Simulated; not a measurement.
C4H9Ga, SMILES `C=C(C)[CH2][GaH2]`. The species carries charge 0 and has multiplicity 1.

```xyz
14

C    -0.103   -0.742    1.273
C     0.447    0.017    0.287
C     0.577    1.500    0.448
C     0.712   -0.536   -1.048
Ga   -1.305   -0.733   -1.001
H    -0.127   -1.824    1.206
H    -0.413   -0.297    2.210
H     1.638    1.766    0.444
H     0.130    1.852    1.378
H     0.111    2.026   -0.389
H     1.148   -1.532   -1.065
H     1.190    0.147   -1.742
H    -2.178    0.557   -1.131
H    -1.826   -2.199   -0.871
```

**Question.** List the harmonic frequencies (cm⁻¹, unscaled) at PBE0-D4/def2-TZVP. (Estimate.)

**Answer.** The calculation gave: 106, 155, 183, 354, 389, 427, 442, 482, 557, 592, 720, 735, 781, 860, 873, 941, 985, 1010, 1059, 1088, 1322, 1399, 1428, 1459, 1471, 1485, 1623, 1983, 1990, 3048, 3112, 3129, 3147, 3160, 3211, 3253.

**Question.** Is this a minimum?

**Answer.** Yes, all 36 modes are real.

**Question.** Give the ideal-gas thermochemistry at 298.15 K and 1 bar (rigid rotor, harmonic oscillator; point group C1, symmetry number 1).

**Answer.** Zero-point energy 292.8 kJ/mol; H(298) − E = 314.3 kJ/mol; entropy 346.3 J/(mol·K), of which translation 169.3, rotation 112.5, vibration 64.5; G(298) − E = 211.1 kJ/mol.

**Question.** And at 400, 500, 600, 800 and 1000 K?

**Answer.** 
| T (K) | H − E (kJ/mol) | S (J/mol/K) | G − E (kJ/mol) |
| --- | --- | --- | --- |
| 400 | 328.1 | 386.0 | 173.7 |
| 500 | 344.5 | 422.3 | 133.3 |
| 600 | 363.0 | 456.1 | 89.4 |
| 800 | 405.4 | 516.8 | -8.1 |
| 1000 | 453.1 | 569.9 | -116.9 |

Wall-clock times of runs on this molecule (14 atoms): PBE0-D4/def2-TZVP relaxation, 2 min; PBE0-D4/def2-TZVP vibrational analysis, 3.3 min. They ran on 4 threads (processor not recorded). The program was a development build.
